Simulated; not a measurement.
Gas-phase electronic energies from the program, PBE0-D4/def2-TZVP geometries. CCSD(T)/CBS adds triple-zeta CCSD(T) − MP2 to the extrapolated MP2 energy (def2 sets, frozen cores). Functionals use def2-TZVPP. Scalar relativity is left out up to krypton. Each species was taken in one conformer, which may not be the lowest.

Reaction (cleavage of the Si–B bond): `O[SiH2]BO[SiH3]` + `[NH2][ZnH]` → `O[SiH2][NH][ZnH]` + `BO[SiH3]`

`O[SiH2]BO[SiH3]`:

```xyz
12

O    -1.118   -2.433    1.859
Si   -0.551   -0.879    1.748
B    -0.162   -0.306   -0.165
O     0.536    0.831   -0.369
Si    1.024    1.616   -1.749
H    -1.832   -2.681    1.270
H    -1.526    0.089    2.343
H     0.673   -0.850    2.591
H    -0.544   -0.929   -1.131
H     0.436    2.976   -1.727
H     0.560    0.867   -2.944
H     2.503    1.699   -1.726
```

`[NH2][ZnH]`:

Cartesian coordinates in Å:
```
N -0.569 0.411 0.453
Zn 0.818 -0.413 -0.383
H -1.277 -0.140 0.916
H -1.012 1.210 0.025
H 2.040 -1.068 -1.011
```

`O[SiH2][NH][ZnH]`:

```xyz
9

O    -0.157   -0.102    1.366
Si   -0.581   -0.853   -0.068
N     0.308    0.096   -1.141
Zn    1.142    1.488   -0.258
H    -0.811   -0.052    2.064
H    -0.206   -2.296   -0.048
H    -2.070   -0.788   -0.177
H     0.518   -0.183   -2.085
H     1.858    2.690    0.347
```

`BO[SiH3]`:

Cartesian coordinates in Å:
```
B 1.228 -0.148 -0.955
O 0.574 0.464 0.050
Si -0.895 0.178 0.762
H 0.732 -1.096 -1.508
H 2.302 0.281 -1.272
H -1.559 -0.984 0.118
H -1.723 1.397 0.605
H -0.660 -0.094 2.200
```

```csv
level,ΔE (kJ/mol)
PBE-D4,-100.7
MP2/def2-TZVPP,-130.8
CCSD(T)/def2-TZVPP,-124.0
CCSD/CBS(def2),-124.6
```

Task: What does CCSD(T)/CBS give? (Estimate.)

Result: the program gave: -123.5 kJ/mol. The listed levels differ from it by 22.8, -7.3, -0.5, -1.1 kJ/mol.

Largest T1 diagnostic among the species: 0.016.

In def2-TZVPP, CCSD(T) changes the Hartree–Fock value by +13.9 kJ/mol (the triples alone add +1.1 kJ/mol) and MP2 by +7.0 kJ/mol. From PBE to PBE0 (25 % exact exchange), in def2-TZVPP and without D4, ΔE moves by −11.4 kJ/mol.

Wall times of runs on species here (5 to 12 atoms): PBE-D4/def2-TZVPP single point (4 runs), 0.95 to 3.1 s each on 2 to 4 threads; PBE0-D4/def2-TZVPP single point (4 runs), 1 to 3.7 s each on 2 to 4 threads; PBE0-D4/def2-TZVP relaxation (4 runs), 9 to 65 s each on 2 to 4 threads; PBE0-D4/def2-TZVP vibrational analysis (2 runs), 24 to 25 s each on 2 to 4 threads; CCSD(T)/def2-TZVPP single point (2 runs), 11 s to 3.8 min each on 4 threads. They ran on Arm Neoverse V1 or Arm Neoverse V2 (where recorded). Some hosts were shared, and the program was a development build.
